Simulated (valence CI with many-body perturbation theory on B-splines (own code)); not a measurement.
E1 transitions of Hs⁷⁷⁺

Method: relativistic CI+MBPT: three valence electrons over a frozen Dirac-Fock core [Ar] 3d10, a basis of 11 s, 11 p, 10 d, 8 f, 5 g, 2 h functions for each j, with the one-electron correlation potential Σ1 (screened to all orders), the two-electron term Σ2, the three-electron term Σ3, Breit, model QED; selected single and double excitations, second order for the rest, scaled by the run's own slope (own B-spline code, finite nucleus).

The last digits are not significant, and no measured levels were compared; by estimate large intervals hold to a few tenths of a per cent, small ones and those within an open d or f shell to about a per cent.

Lines 151 to 200 of 556 in falling wavelength, among levels below 2939.4 eV, chosen from the strongest by gf and those to the six lowest levels. Wavelengths and rates use the calculated energies. Electric multipoles are in the length gauge with retardation, E1 and E2 with the static RPA response of the core. Weak lines are less certain than strong ones. Lines between different terms over intervals too small for the method are left out, as are lines whose strength nearly cancels. Where a level lies close to another of its J and parity, the split of strength between their lines is uncertain. The highest levels of a list are the least certain.

Levels are named by their leading jj configuration (3d3/2^4 stands for four electrons in 3d with j = 3/2), which in mixed levels can hold well under half, so a name can repeat and another be missing. Letters in brackets count levels of one name in rising energy.

| λ vac (Å) | Upper | Lower | A (s⁻¹) | S (a.u.) |
| --- | --- | --- | --- | --- |
| 29.68 | (4s 4d5/2 4f5/2) J=3/2 [b] | (4s 4p3/2 4f5/2) J=3/2 [b] | 5.88e+11 | 3.03e-02 |
| 29.63 | (4s 4d5/2^2) J=3/2 | (4s 4p3/2 4d5/2) J=3/2 [b] | 8.96e+11 | 4.60e-02 |
| 29.55 | (4s 4d3/2 4d5/2) J=5/2 [b] | (4s 4p3/2 4d3/2) J=3/2 [b] | 2.59e+11 | 1.98e-02 |
| 29.54 | (4s 4d5/2 4f5/2) J=11/2 | (4s 4d3/2 4d5/2) J=9/2 | 2.70e+12 | 4.12e-01 |
| 29.53 | (4p1/2 4p3/2 4d5/2) J=5/2 [a] | (4p1/2 4p3/2^2) J=5/2 | 9.03e+11 | 6.89e-02 |
| 29.53 | (4s 4p1/2 4d5/2) J=5/2 [a] | (4s 4p1/2 4p3/2) J=5/2 | 5.46e+10 | 4.16e-03 |
| 29.51 | (4p1/2 4p3/2 4d5/2) J=3/2 [a] | (4p1/2 4p3/2^2) J=3/2 | 9.66e+11 | 4.90e-02 |
| 29.47 | (4p1/2 4d5/2^2) J=5/2 | (4p1/2 4p3/2 4d5/2) J=7/2 [b] | 3.98e+11 | 3.01e-02 |
| 29.45 | (4s 4d5/2 4f5/2) J=5/2 [b] | (4s 4p3/2 4f5/2) J=5/2 [b] | 4.40e+11 | 3.33e-02 |
| 29.42 | (4p1/2 4d3/2 4d5/2) J=5/2 [a] | (4p1/2 4p3/2 4d3/2) J=3/2 [a] | 3.56e+11 | 2.69e-02 |
| 29.41 | (4s 4d5/2 4f7/2) J=9/2 | (4s 4p3/2 4f7/2) J=7/2 [a] | 6.50e+11 | 8.16e-02 |
| 29.39 | (4s 4d5/2 4f7/2) J=9/2 | (4s 4p3/2 4f7/2) J=9/2 [a] | 9.57e+11 | 1.20e-01 |
| 29.37 | (4s 4d3/2 4d5/2) J=1/2 | (4s 4p3/2 4d3/2) J=1/2 [b] | 1.41e+12 | 3.54e-02 |
| 29.35 | (4p1/2 4d3/2 4d5/2) J=7/2 | (4p1/2 4p3/2 4d3/2) J=5/2 [a] | 4.43e+11 | 4.42e-02 |
| 29.34 | (4s 4p1/2 4d5/2) J=3/2 | (4s 4p1/2 4p3/2) J=1/2 | 1.38e+12 | 6.88e-02 |
| 29.32 | (4s 4d5/2 4f7/2) J=13/2 | (4s 4p3/2 4f7/2) J=11/2 | 1.69e+12 | 2.95e-01 |
| 29.29 | (4s 4p1/2 4d5/2) J=5/2 [b] | (4s 4p1/2 4p3/2) J=3/2 [b] | 1.37e+12 | 1.02e-01 |
| 29.23 | (4s 4d5/2 4f5/2) J=1/2 [b] | (4s 4p3/2 4f5/2) J=3/2 [b] | 2.00e+12 | 4.94e-02 |
| 29.20 | (4s 4d3/2 4f5/2) J=5/2 [a] | (4s 4d3/2^2) J=5/2 | 2.96e+11 | 2.18e-02 |
| 29.20 | (4s 4d5/2 4f5/2) J=3/2 [b] | (4s 4p3/2 4f5/2) J=5/2 [b] | 6.81e+11 | 3.35e-02 |
| 29.19 | (4s 4d3/2 4d5/2) J=5/2 [a] | (4s 4p3/2 4d3/2) J=5/2 [a] | 5.95e+11 | 4.38e-02 |
| 29.18 | (4s 4d5/2 4f5/2) J=9/2 [a] | (4s 4p3/2 4f5/2) J=7/2 [a] | 1.99e+12 | 2.44e-01 |
| 29.18 | (4s 4d5/2^2) J=3/2 | (4s 4p3/2 4d5/2) J=1/2 | 1.08e+12 | 5.31e-02 |
| 29.13 | (4p1/2 4d3/2 4d5/2) J=5/2 [a] | (4p1/2 4p3/2 4d3/2) J=5/2 [a] | 7.73e+11 | 5.66e-02 |
| 29.13 | (4s 4d5/2 4f7/2) J=7/2 | (4s 4p3/2 4f7/2) J=5/2 [a] | 7.95e+11 | 7.76e-02 |
| 29.12 | (4s 4p1/2 4d5/2) J=3/2 | (4s 4p1/2 4p3/2) J=3/2 [b] | 4.03e+11 | 1.96e-02 |
| 29.12 | (4s 4d5/2^2) J=9/2 | (4s 4p3/2 4d5/2) J=7/2 [a] | 2.00e+12 | 2.44e-01 |
| 29.10 | (4p1/2 4d3/2 4d5/2) J=3/2 [a] | (4p1/2 4p3/2 4d3/2) J=1/2 [a] | 3.79e+11 | 1.85e-02 |
| 29.10 | (4s 4d3/2 4d5/2) J=3/2 [b] | (4s 4p3/2 4d3/2) J=3/2 [b] | 1.18e+12 | 5.74e-02 |
| 29.10 | (4s 4p1/2 4f5/2) J=5/2 [b] | (4s 4p1/2 4d3/2) J=3/2 [b] | 8.39e+11 | 6.12e-02 |
| 29.09 | (4s 4d5/2^2) J=1/2 | (4s 4p3/2 4d5/2) J=3/2 [b] | 2.18e+12 | 5.31e-02 |
| 29.06 | (4p1/2 4d3/2 4d5/2) J=3/2 [a] | (4p1/2 4p3/2 4d3/2) J=3/2 [a] | 9.99e+11 | 4.84e-02 |
| 29.05 | (4s 4d5/2 4f5/2) J=7/2 [a] | (4s 4p3/2 4f5/2) J=5/2 [a] | 1.87e+12 | 1.81e-01 |
| 29.02 | (4p1/2 4p3/2 4f5/2) J=3/2 [b] | (4p1/2 4p3/2 4d3/2) J=3/2 [b] | 9.24e+11 | 4.46e-02 |
| 29.01 | (4s 4d5/2 4f5/2) J=9/2 [a] | (4s 4d3/2 4d5/2) J=7/2 [b] | 2.80e+11 | 3.37e-02 |
| 28.97 | (4p1/2^2 4d5/2) J=5/2 | (4p1/2^2 4p3/2) J=3/2 | 1.51e+12 | 1.09e-01 |
| 28.96 | (4p1/2 4d5/2^2) J=1/2 | (4p1/2 4p3/2 4d5/2) J=1/2 | 9.76e+11 | 2.34e-02 |
| 28.95 | (4s 4p3/2 4d5/2) J=5/2 [a] | (4s 4p3/2^2) J=5/2 | 1.32e+12 | 9.46e-02 |
| 28.95 | (4p1/2 4p3/2 4d5/2) J=3/2 [b] | (4p1/2 4p3/2^2) J=1/2 | 1.54e+12 | 7.37e-02 |
| 28.94 | (4p1/2 4d5/2^2) J=1/2 | (4p1/2 4p3/2 4d5/2) J=3/2 [b] | 2.43e+12 | 5.80e-02 |
| 28.93 | (4p1/2 4p3/2 4d5/2) J=1/2 | (4p1/2 4p3/2^2) J=1/2 | 1.90e+12 | 4.55e-02 |
| 28.91 | (4s 4d5/2 4f5/2) J=3/2 [b] | (4s 4d3/2 4d5/2) J=1/2 | 3.69e+11 | 1.76e-02 |
| 28.88 | (4p1/2 4d3/2 4d5/2) J=1/2 | (4p1/2 4p3/2 4d3/2) J=1/2 [a] | 1.47e+12 | 3.50e-02 |
| 28.85 | (4s 4p3/2 4d5/2) J=1/2 | (4s 4p3/2^2) J=1/2 | 2.03e+12 | 4.81e-02 |
| 28.83 | (4s 4d5/2 4f5/2) J=5/2 [a] | (4s 4p3/2 4f5/2) J=3/2 [a] | 1.15e+12 | 8.19e-02 |
| 28.79 | (4s 4d5/2 4f5/2) J=5/2 [b] | (4s 4d3/2 4d5/2) J=3/2 [b] | 4.09e+11 | 2.89e-02 |
| 28.79 | (4p1/2 4d3/2 4d5/2) J=3/2 [b] | (4p1/2 4p3/2 4d3/2) J=1/2 [b] | 1.57e+12 | 7.41e-02 |
| 28.72 | (4p1/2 4p3/2 4f5/2) J=1/2 | (4p1/2 4p3/2 4d3/2) J=1/2 [b] | 9.22e+11 | 2.16e-02 |
| 28.72 | (4s 4d5/2^2) J=5/2 | (4s 4p3/2 4d5/2) J=3/2 [a] | 5.19e+11 | 3.64e-02 |
| 28.71 | (4s 4p1/2 4f5/2) J=3/2 | (4s 4p1/2 4d3/2) J=1/2 | 9.53e+11 | 4.45e-02 |

The run behind this took 84 s of wall time on one thread of AMD EPYC 7R43 (Zen 3). The host was shared, so the time is rough.
